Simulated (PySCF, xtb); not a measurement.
Si(F)2(Cl)(vinyl) (C₂H₃ClF₂Si), SMILES C=C[Si](F)(F)Cl.

GFN2-xTB (xtb) at its own geometry gives an orbital gap of 4.71 eV and a dipole moment of 2.62 D.

Coordinates come from a B3LYP-D3(BJ)/def2-SVP optimisation. One conformer was computed; it need not be the lowest.

Question: What does HF/def2-TZVP (PySCF) give? (The exact figures need the calculation; the answer reports its results.)

Answer: gap 13.75 eV (levels -11.24 and 2.51 eV), dipole 2.85 D.
